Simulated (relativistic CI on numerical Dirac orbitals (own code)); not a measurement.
## Ds⁵⁰⁺: sensitivity of the levels to the model

Base calculation: Dirac-Coulomb-Breit CI, KLI orbitals optimised for each configuration, model QED (radiative potential, 1s self-energy scaled to tabulated hydrogen-like ionisation energies), unscaled Slater integrals.

Configurations in the expansion (outside the closed core [Ar] 3d10 4s2): 4p6.4d10.4f14, 4p6.4d10.4f13.5s, 4p6.4d10.4f12.5s2, 4p6.4d10.4f13.5p, 4p6.4d10.4f12.5s.5p, 4p6.4d9.4f14.5s, 4p6.4d10.4f13.5d, 4p6.4d9.4f13.5s2, 4p6.4d10.4f12.5s.5d, 4p6.4d10.4f12.5p2, 4p6.4d10.4f13.5f, 4p6.4d9.4f13.5s.5p, 4p6.4d9.4f14.5p, 4p6.4d10.4f12.5p.5d, 4p6.4d10.4f13.6s, 4p6.4d10.4f13.5g, 4p6.4d8.4f14.5s2, 4p6.4d9.4f13.5s.5d, 4p6.4d9.4f13.5p2, 4p6.4d10.4f12.5d2, 4p5.4d10.4f13.5s2, 4p6.4d10.4f13.6p, 4p6.4d9.4f14.5d, 4p5.4d10.4f14.5s, 4p6.4d8.4f14.5s.5p, 4p6.4d9.4f13.5p.5d, 4p6.4d10.4f13.6d, 4p5.4d10.4f13.5s.5p, 4p6.4d9.4f14.5f, 4p6.4d10.4f13.6f, 4p6.4d8.4f14.5s.5d, 4p6.4d8.4f14.5p2, 4p6.4d9.4f13.5d2, 4p6.4d10.4f13.7s, 4p5.4d10.4f14.5p, 4p6.4d9.4f14.6s. Levels of other configurations are missing.

Variants: (1) P86 correlation estimate. Shifts of the energy above 4p6.4d10.4f14 1S_0, in eV, for the lowest level and the first level of each name with at least 55 % of one term (blank where a level changes its place among those of its configuration and J or its character, or is not in the variant):

```
                 Level     Base    Δ(1)
    4p6.4d10.4f14 1S_0    0.000   0.000
4p6.4d10.4f13.5s 3F°_4  383.716  +1.537
4p6.4d10.4f13.5s 3F°_2  417.849  +1.537
 4p6.4d10.4f13.5p 3D_3  493.309  +1.828
 4p6.4d10.4f13.5p 3G_3  527.573  +1.829
 4p6.4d10.4f13.5p 3G_5  744.562  +1.829
 4p6.4d10.4f13.5p 3F_4  749.047  +1.829
 4p6.4d10.4f13.5p 3D_1  776.476  +1.828
4p6.4d10.4f12.5s2 3H_6  779.504  +2.893
4p6.4d10.4f12.5s2 3F_4  781.485  +2.893
4p6.4d10.4f12.5s2 3P_0  802.563  +2.893
4p6.4d10.4f12.5s2 3H_5  812.700  +2.893
4p6.4d10.4f12.5s2 3F_3  816.038  +2.893
4p6.4d10.4f12.5s2 3P_2  823.078  +2.893
```

At this charge energies of transitions that change n are usually good to better than 1 %, and those within a shell (Δn = 0) to a few per cent.

Ionisation energy from the two ground configurations alone: base 2834.2 eV; P86 correlation estimate 2836.63 eV.

LS names give the leading component of a level, which can be under half, so a name can repeat, a term be missing and a line seem to break the LS rules.

Of two timed runs behind this, the shorter needed 6.8 s of wall time and the longer 6.9 s, on one thread (processor not recorded).
